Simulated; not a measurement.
Input (PBE0/6-31G*):

Input:
```yaml
crystal:
  periodic: [false, false, false]
  atoms:
    - {symbol: Si, position_ang: [-0.34963388, 0.38407572, 0.81258501]}
    - {symbol: Br, position_ang: [0.92988250, -0.93588430, -0.28865639]}
    - {symbol: Cl, position_ang: [-1.62653020, 1.61052296, -0.07489509]}
basis:
  gaussian:
    orbitals: 6-31G*
hamiltonian:
  xc: {name: PBE0}
total_charge: 1
magnetization: {spin_polarized: true, initial_magnetization: 1}
```

End of the output:

```
integrals: 0.02 GiB planned
661 factors; integrals over basis functions are off by at most 8.4e-4 eV
mean field: 0.43 GiB planned
mean field evaluation 1: about -90411.8763 eV, gradient 1.9e1 eV
mean field evaluation 2: about -90409.2478 eV, gradient 2.9e1 eV
mean field evaluation 4: about -90414.0987 eV, gradient 1.0e0 eV
mean field evaluation 8: about -90414.1161 eV, gradient 2.7e-2 eV
mean field evaluation 16: about -90414.1161 eV, gradient 4.4e-5 eV
mean field -90414.11614980 eV, -3322.6574836162 hartree, gradient 4.4e-5 eV, S^2 0.755300; 0 other end points of the search recorded, 0 dependent functions left out
reference -90414.11617163 eV, -3322.6574844185 hartree; 33, 32 occupied and 40, 41 virtual orbitals, 661 factors
Total energy: -90414.11617163 eV, -3322.6574844185 hartree
```
